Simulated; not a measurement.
Polarisability of the californium ion Cf3+, [Rn] 5f9, at imaginary frequency. All-electron calculation, scalar-relativistic Kohn-Sham, LDA (Slater exchange, Perdew-Wang correlation), spin-unpolarised, spherical densities, finite nucleus; Fermi nuclear charge, rms radius 5.84 fm (estimated from 0.836 A^(1/3) + 0.57 fm). Program: a radial shooting solver on a logarithmic mesh with Libxc functionals. Response by self-consistent Sternheimer equations with the Hartree and adiabatic LDA kernel, the relativistic mass of each level held fixed and spin-orbit coupling left out.

| w (hartree) | alpha1(iw) (bohr^3) |
|---|---|
| 0.00266 | 7.699 |
| 0.0143 | 7.696 |
| 0.0360 | 7.682 |
| 0.0697 | 7.636 |
| 0.118 | 7.525 |
| 0.186 | 7.305 |
| 0.280 | 6.932 |
| 0.413 | 6.385 |
| 0.605 | 5.652 |
| 0.892 | 4.705 |
| 1.35 | 3.547 |
| 2.12 | 2.318 |
| 3.59 | 1.244 |
| 6.94 | 0.4920 |
| 17.5 | 0.1123 |

Static values: alpha1 = 7.699 bohr^3 (1.141 angstrom^3; uncoupled 16.97). C6 = 54.77, triple-dipole C9 = 283.0 atomic units. One-pole (London) frequency 4 C6 / (3 alpha1^2) = 1.232 hartree, against 1.217 for minus the highest occupied eigenvalue.

Run time: the run behind this took 1.1 s of wall time on one thread (processor not recorded).
